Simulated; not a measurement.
Values are calculated unless marked as measured or tabulated.
All-electron atom: Og in [Rn] 5f14 6d10 7s2 7p6 (a chosen configuration; the ground configuration is not known).

Level of theory: scalar-relativistic Kohn-Sham, LDA (Slater exchange, Perdew-Wang correlation), spin-unpolarised, spherical densities, finite nucleus; Fermi nuclear charge, rms radius 6.14 fm (estimated from 0.836 A^(1/3) + 0.57 fm); hard spherical wall at 3 bohr (a radial shooting solver on a logarithmic mesh with Libxc functionals).

Energy parts (hartree):
| part | energy |
|---|---|
| total | -54127.0650 |
| kinetic | 75513.6206 |
| electron-nucleus | -147840.9565 |
| Hartree | 18932.6454 |
| exchange-correlation | -732.3745 |

Orbitals (lengths in bohr, moments of r in powers of bohr; r(max) is where P^2 peaks; r(90%) holds 90 % of the orbital's charge):
orbital  occ.  eigenvalue (hartree)    r(max)  r(90%)       <r>
1s          2             -8176.761  0.004494  0.0170  0.008808
2s          2             -1711.218   0.03070  0.0591   0.03709
2p          6             -1231.307   0.02961  0.0640   0.03877
3s          2             -464.4104   0.09004   0.145   0.09767
3p          6             -337.3759    0.1007   0.164    0.1093
3d         10             -268.8173   0.08394   0.157    0.1015
4s          2             -136.1151    0.2002   0.298    0.2082
4p          6             -95.11633    0.2292   0.344    0.2387
4d         10             -69.12461    0.2325   0.363    0.2470
4f         14             -46.09117    0.1948   0.353    0.2331
5s          2             -37.03326    0.3961   0.571    0.4067
5p          6             -23.15170    0.4619   0.676    0.4782
5d         10             -13.47570    0.5065   0.769    0.5358
6s          2              -7.29410    0.7677    1.13    0.8046
5f         14              -4.79423    0.5462   0.912    0.6130
6p          6              -3.29419    0.9378    1.43     1.008
6d         10              -0.56495     1.162    1.89     1.306
7s          2              -0.28791     1.627    2.26     1.665
7p          6               0.77989     1.975    2.45     1.863
6f          0               1.39949     1.748    2.36     1.741
7d          0               2.01502     2.207    2.54     1.883

The highest occupied level is 7p at 21.222 eV. The electron density at the nucleus is 7.147e+07 e/bohr^3 (large components only). Summed over all electrons, <r^2> = 69.42 bohr^2, which gives a Langevin (diamagnetic) susceptibility term of -55 x 10^-6 cm^3/mol.

Run time: the calculation behind this took 0.17 s of wall time on one thread (processor not recorded).
